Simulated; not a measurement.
Values are calculated unless marked as measured or tabulated.
Dy III, configuration [Xe] 4f10.

Level of theory: scalar-relativistic Kohn-Sham, BP86, spin-polarised, spherical densities, finite nucleus; open shells are filled with parallel spins first (spin-orbit coupling, left out, can overturn this in heavy ions); Fermi nuclear charge, rms radius 5.2218 fm (a radial shooting solver on a logarithmic mesh with Libxc functionals).

Energy parts (eV):
part                      energy
total                 -330816.93
kinetic                356839.44
electron-nucleus      -808595.55
Hartree                128136.53
exchange-correlation    -7197.35

Orbitals (lengths in bohr, moments of r in powers of bohr; r(max) is where P^2 peaks):
\begin{tabular}{lrrrr}
orbital & occ. & eigenvalue (eV) & r(max) & <1/r> \\ \hline
1s up & 1 & -53672.10 & 0.01338 & 74.56 \\
1s down & 1 & -53672.10 & 0.01338 & 74.56 \\
2s up & 1 & -8949.261 & 0.07603 & 17.33 \\
2s down & 1 & -8949.227 & 0.07603 & 17.33 \\
2p up & 3 & -7943.185 & 0.06168 & 16.09 \\
2p down & 3 & -7943.160 & 0.06168 & 16.10 \\
3s up & 1 & -2003.376 & 0.2154 & 6.374 \\
3s down & 1 & -2001.850 & 0.2154 & 6.378 \\
3p up & 3 & -1694.406 & 0.2117 & 5.975 \\
3p down & 3 & -1692.887 & 0.2116 & 5.979 \\
3d up & 5 & -1296.588 & 0.1730 & 5.667 \\
3d down & 5 & -1295.425 & 0.1729 & 5.670 \\
4s up & 1 & -408.6858 & 0.4940 & 2.688 \\
4s down & 1 & -405.2969 & 0.4939 & 2.688 \\
4p up & 3 & -306.9609 & 0.5160 & 2.465 \\
4p down & 3 & -303.6108 & 0.5159 & 2.464 \\
4d up & 5 & -168.3697 & 0.5346 & 2.173 \\
4d down & 5 & -165.0713 & 0.5345 & 2.171 \\
5s up & 1 & -63.8549 & 1.155 & 1.023 \\
5s down & 1 & -62.1822 & 1.162 & 1.012 \\
5p up & 3 & -40.0212 & 1.318 & 0.8542 \\
5p down & 3 & -38.8098 & 1.331 & 0.8415 \\
4f up & 7 & -18.3566 & 0.5385 & 1.571 \\
4f down & 3 & -15.5036 & 0.5403 & 1.537 \\
6s up & 0 & -14.2987 & 2.983 & 0.3778 \\
6s down & 0 & -14.0776 & 3.017 & 0.3735 \\
5d up & 0 & -13.7090 & 1.901 & 0.5325 \\
5d down & 0 & -13.2582 & 1.945 & 0.5184 \\
\end{tabular}

The highest occupied level is 4f down at -15.504 eV. The electron density at the nucleus is 7.78e+05 e/bohr^3 (large components only).

Run on one thread of a shared host, so times are rough (Intel(R) Xeon(R) Platinum 8559C): 0.29 s of CPU time, 0.29 s wall, 17 iterations on 2299 mesh points.
